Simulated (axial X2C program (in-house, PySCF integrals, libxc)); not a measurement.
# Excited states of RaF⁺ by EOM-EE-CCSD

Computed with an axial X2C code built on PySCF integrals: two-component X2C with atomic mean-field Coulomb and Gaunt terms, Gaussian nuclei, basis Ra dyall-acv3z, F dyall-av3z with contracted cores.

R = 2.159 Å (near the PBE0 minimum at charge 1 of the determinant lowest at the starting distance; the state shown can have its own minimum elsewhere).

Hartree–Fock spinors of RaF⁺ (one of each Kramers pair; a window near the gap, which can cut inner shells):

```csv
ω,occupied,ε (eV),character
1/2,yes,-31.04,"94% Ra p, 4% F p"
1/2,yes,-25.22,"76% Ra p, 19% F p, 2% F s"
3/2,yes,-24.99,"96% Ra p, 3% F p"
1/2,yes,-19.02,"92% F p, 4% Ra d, 3% Ra f"
3/2,yes,-18.91,"90% F p, 4% Ra d, 3% Ra f"
1/2,yes,-18.19,"72% F p, 17% Ra p, 7% Ra d"
1/2,no,-4.34,"82% Ra s, 10% Ra p, 4% Ra d"
1/2,no,-2.92,"75% Ra p, 23% Ra d"
3/2,no,-2.75,"76% Ra p, 22% Ra d"
1/2,no,-2.54,"57% Ra p, 38% Ra d, 3% Ra s"
3/2,no,-2.47,98% Ra d
5/2,no,-2.45,98% Ra d
```

Vertical excitation energies from the closed-shell determinant state of RaF⁺:

```tsv
Ω	excitation (eV)	cm⁻¹	hole of the leading pair	particle of the leading pair	weight of the pair (for Ω = 0 its time-reversed partner can hold as much again)	singles weight
0⁻	6.986	56349	76% F pσ, 11% Ra pσ, 7% Ra dσ	82% Ra sσ, 7% Ra dσ	0.46	0.93
1	6.991	56384	76% F pσ, 11% Ra pσ, 7% Ra dσ	82% Ra sσ, 7% Ra dσ	0.93	0.93
0⁺	7.040	56781	76% F pσ, 10% Ra pσ, 7% Ra dσ	82% Ra sσ, 8% Ra dσ	0.46	0.93
2	7.576	61102	91% F pπ	82% Ra sσ, 7% Ra dσ	0.92	0.92
1	7.589	61212	91% F pπ	82% Ra sσ, 7% Ra dσ	0.90	0.92
0⁻	7.668	61847	91% F pπ	82% Ra sσ, 7% Ra dσ	0.46	0.92
0⁺	7.668	61850	91% F pπ	82% Ra sσ, 7% Ra dσ	0.46	0.92
1	7.686	61993	91% F pπ	82% Ra sσ, 8% Ra dσ	0.90	0.92
1	8.796	70945	75% F pσ, 11% Ra pσ, 7% Ra dσ	99% Ra dδ	0.92	0.93
2	8.800	70978	75% F pσ, 11% Ra pσ, 7% Ra dσ	98% Ra dδ	0.90	0.93
```

This point took 87 s on 1 thread of Arm Neoverse V1, on a shared host.

Reference electrons by ω block (each with its −ω partner): 1/2: 28, 3/2: 14, 5/2: 5, 7/2: 1. 16 electrons of RaF⁺ correlated (inner shells frozen), 88 natural virtual spinors (a truncated set); levels can be off by some tenths of an eV. Roots sought by Ω: (0: 5, 1: 4, 2: 3, 3: 1); the list ends where they run out and leaves out roots under 60 % singles weight. The solver can skip a root, and states that need a further excitation, which the method places far too high, are missing though they may lie low or lowest. T1 of the reference 0.013 (Lee–Taylor). Number of frozen shells: Ra 5 s, 4 p, 3 d, 1 f; F 1 s.
